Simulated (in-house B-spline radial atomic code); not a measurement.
Whole-atom quantities along the 74-electron series, configuration [Xe] 4f14 5d6. Computed with a radial B-spline atomic code at the basis-set limit: non-relativistic Hartree-Fock, average of the configuration, point nuclei.

This level leaves out relativity, spin-orbit splitting included, which matters for heavy ions.

```csv
ion,Z,E/Z² (Eh),Σ<r²> (bohr²),n(0)/Z³ (bohr⁻³),Lamb diamagnetic shielding (ppm),repulsion over attraction
Os2+,76,-2.8203,42.576,0.71642,9052.75,0.15945
Ir3+,77,?,?,?,?,?
Pt4+,78,-2.848,34.091,0.71715,9363.13,0.15772
Au5+,79,-2.8616,31.159,0.7175,9517.69,0.15678
Hg6+,80,-2.875,28.721,0.71785,9671.97,0.1558
Tl7+,81,-2.8881,26.645,0.7182,9826.01,0.1548
Pb8+,82,-2.9011,24.846,0.71854,9979.86,0.15377
Bi9+,83,-2.9138,23.265,0.71887,10133.5,0.15273
Po10+,84,-2.9264,21.863,0.7192,10287.1,0.15168
At11+,85,-2.9388,20.607,0.71952,10440.5,0.15062
Rn12+,86,-2.9509,19.476,0.71984,10593.8,0.14956
Fr13+,87,?,?,?,?,?
Ra14+,88,-2.9747,17.516,0.72046,10900.1,0.14743
Ac15+,89,-2.9863,16.66,0.72076,11053.1,0.14636
Th16+,90,-2.9977,15.874,0.72106,11206.1,0.1453
Pa17+,91,-3.0089,15.148,0.72135,11359,0.14424
U18+,92,-3.02,14.477,0.72164,11511.8,0.14319
Np19+,93,-3.0309,13.854,0.72192,11664.6,0.14214
Pu20+,94,-3.0416,13.274,0.7222,11817.4,0.14109
Am21+,95,?,?,?,?,?
Cm22+,96,-3.0625,12.228,0.72275,12122.7,0.13903
```

Problem. Fill in the row of Ir3+.

Solution. E/Z² (Eh): -2.8342; Σ<r²> (bohr²): 37.746; n(0)/Z³ (bohr⁻³): 0.71679; Lamb diamagnetic shielding (ppm): 9208.19; repulsion over attraction: 0.15862.

Problem. Fill in the row of Fr13+.

Solution. E/Z² (Eh): -2.9629; Σ<r²> (bohr²): 18.451; n(0)/Z³ (bohr⁻³): 0.72015; Lamb diamagnetic shielding (ppm): 10747; repulsion over attraction: 0.14849.

Problem. Fill in the row of Am21+.

Solution. E/Z² (Eh): -3.0521; Σ<r²> (bohr²): 12.734; n(0)/Z³ (bohr⁻³): 0.72248; Lamb diamagnetic shielding (ppm): 11970.1; repulsion over attraction: 0.14006.

Problem. With what power of Z does the column «Σ<r²> (bohr²)» change over this range?

Solution. A fit of the logarithm of its size against log Z from Z = 76 to 96 has slope -5.11. Unscreened non-relativistic hydrogenic orbitals would give -2.

Timing: 21 timed runs behind this needed 0.07 to 0.26 s of wall time each (median 0.1 s), on one thread (processor not recorded).
